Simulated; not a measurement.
Calculated with an electronic-structure code (gas phase, PBE0-D4/def2-TZVP geometries, no zero-point term in ΔE). CBS: MP2 limit from def2 TZ/QZ plus the TZ coupled-cluster correction, frozen cores. For Se outer-core shells are correlated without core-valence functions, which leaves a few kJ/mol of doubt a bond. Scalar relativity is left out up to krypton. Each species was taken in one conformer, which may not be the lowest.

Reaction (formal exchange of groups at the Se–C bond): `[SeH]C1=NCO1` + `N[SiH2]F` → `N[SiH](F)[SeH]` + `C1=NCO1`

```
             level  ΔE (eV)
SCS-MP2/def2-TZVPP    -0.89
    MP2/def2-QZVPP    -0.95
```

(1) What does CCSD(T)/CBS give? (Estimate.)

Largest T1 diagnostic among the species: 0.015.

Answers

(1) Computed: -1.00 eV. The listed levels differ from it by 0.11, 0.05 eV.

From PBE to PBE0 (25 % exact exchange), in def2-TZVPP and without D4, ΔE moves by −0.06 eV. In def2-TZVPP, CCSD(T) changes the Hartree–Fock value by +0.09 eV (the triples alone add +0.02 eV) and MP2 changes it by +0.11 eV.

CCSD(T)/CBS has its own doubt, a few kJ/mol and more with outer-core shells, so smaller differences from it don't rank the levels.

Wall times of runs on species here (7 to 8 atoms): PBE0-D4/def2-TZVPP single point (4 runs), 1.8 to 2.8 s each; CCSD(T)/def2-TZVPP single point (4 runs), 21 s to 2.2 min each. They ran on 2 to 4 threads of Arm Neoverse V1 (where recorded). Some hosts were shared with other jobs. The program was a development build.
